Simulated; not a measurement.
Values are calculated unless marked as measured or tabulated.
Rb4+, 33 electrons, occupied as [Ar] 3d10 4s2 4p3 (the NIST ground configuration).

Level of theory: Dirac Kohn-Sham, LDA (Slater exchange, Perdew-Zunger correlation), spin-unpolarised, spherical densities, point nucleus; open shells fill j = l - 1/2 first (a radial shooting solver on a logarithmic mesh with Libxc functionals).

Energy parts (hartree):
| part | energy |
|---|---|
| total | -2973.30723 |
| kinetic | 3057.32902 |
| electron-nucleus | -7120.84996 |
| Hartree | 1185.81138 |
| exchange-correlation | -95.59767 |

Orbitals (lengths in bohr, moments of r in powers of bohr):
orbital  occ.  eigenvalue (hartree)       <r^4>     <r^2>   <1/r>  small-component weight
1s1/2       2             -553.3783  0.00001239  0.002192   37.83                1.80e-02
2s1/2       2             -75.60944    0.002409   0.03732   8.491                3.60e-03
2p1/2       2             -68.82082    0.001636   0.02849   8.469                3.60e-03
2p3/2       4             -66.59050    0.001785   0.02991   8.157                3.51e-03
3s1/2       2             -12.82959      0.1418    0.3000   2.822                8.97e-04
3p1/2       2             -10.39485      0.1565    0.3060   2.714                8.47e-04
3p3/2       4             -10.05805      0.1693    0.3184   2.639                8.22e-04
3d3/2       4              -5.77800      0.2261    0.3316   2.410                7.06e-04
3d5/2       6              -5.72055      0.2322    0.3363   2.390                6.99e-04
4s1/2       2              -2.88837       6.487     2.087  0.9919                1.84e-04
4p1/2       2              -2.25926       9.924     2.551  0.8886                1.53e-04
4p3/2       1              -2.21511       10.56     2.634  0.8714                1.50e-04
4d3/2       0              -1.30230       31.63     4.463  0.6590                9.35e-05
4d5/2       0              -1.29731       32.10     4.498  0.6561                9.30e-05
5s1/2       0              -1.09839       131.9     9.709  0.4547                5.89e-05

The highest occupied level is 4p3/2 at -60.276 eV. The density falls to 0.001 e/bohr^3 at r = 3.02 bohr. Summed over all electrons, <r^2> = 18.00 bohr^2, which gives a Langevin (diamagnetic) susceptibility term of -14.3 x 10^-6 cm^3/mol.

The calculation behind this took 0.11 s (wall time) on one thread (processor not recorded).
